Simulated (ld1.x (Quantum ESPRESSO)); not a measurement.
# terbium TM: all-electron and pseudo phase curves

terbium, norm-conserving Troullier–Martins (Kleinman–Bylander form), made with ld1.x (Quantum ESPRESSO) 7.5 (PBE, scalar-relativistic). Core [Kr] 4d10, reference 4f9 5s2 5p6 5d0 6s1.75 6p0.25. Waves: 5s (bound): rc 2.15 bohr; 5p (bound): rc 1.90 bohr; 5d (bound, empty): rc 2.70 bohr; 4f (bound): rc 1.40 bohr. Local part: all-electron potential smoothed inside 1.85 bohr (lloc = -1). Core correction: none.

Occupied shells without a wave of their own: 6p, 6s. They enter only through the test configuration that unscreens the potential.

The phase is arctan(r·u′/u) with u = r·R(r), unwrapped; energies in Ry, scanned from -6 to 5 Ry. A pole is an energy at which the radial function vanishes at the test radius. The pseudo phase is shifted by a multiple of π to meet the all-electron one at the reference energy, and phase errors are pseudo minus all-electron; the curves can meet again beyond the range given. Levels narrower than the energy grid can be missing from the lists of poles.

For each channel, where are the poles, and over which energies does the pseudopotential scatter like the atom?

| channel | radius (bohr) | reference energy (Ry) | poles, all-electron | poles, pseudo | unbroken range about the reference energy with phases within 0.05 rad | phase error 1 Ry above the reference energy (rad) |
| --- | --- | --- | --- | --- | --- | --- |
| s | 2.95 | -3.52 | -3.47, 2.42 | -3.47, 1.55, 4.90 | below -0.6 | -0.001 |
| p | 2.95 | -1.85 | -1.70, 3.75 | -1.70, 3.57 | below 0.8 | -0.001 |
| d | 2.95 | -0.12 | 0.69 | 0.69 | below 2.5 | -0.001 |
| f | 2.95 | -0.25 | -0.22, 3.48 | -0.22, 3.72 | below 1.2 | +0.010 |

The potential misses its own reference levels by up to 0.3 eV.

Phases in the f channel:

| E (Ry) | all-electron | pseudo |
| --- | --- | --- |
| -6.00 | 1.440 | 1.440 |
| -5.48 | 1.434 | 1.434 |
| -4.96 | 1.428 | 1.428 |
| -4.44 | 1.421 | 1.421 |
| -3.92 | 1.413 | 1.413 |
| -3.40 | 1.403 | 1.403 |
| -2.88 | 1.391 | 1.391 |
| -2.36 | 1.377 | 1.377 |
| -1.84 | 1.358 | 1.358 |
| -1.32 | 1.331 | 1.331 |
| -0.80 | 1.287 | 1.287 |
| -0.28 | 0.380 | 0.382 |
| 0.24 | -1.915 | -1.913 |
| 0.76 | -2.087 | -2.076 |
| 1.28 | -2.566 | -2.509 |
| 1.80 | -3.846 | -3.727 |
| 2.32 | -4.416 | -4.366 |
| 2.84 | -4.600 | -4.567 |
| 3.36 | -4.695 | -4.665 |
| 3.88 | -4.764 | -4.730 |
| 4.40 | -4.833 | -4.785 |
| 4.92 | -4.926 | -4.845 |

Time and hardware: the calculation behind this took 4 s on one thread (processor not recorded).
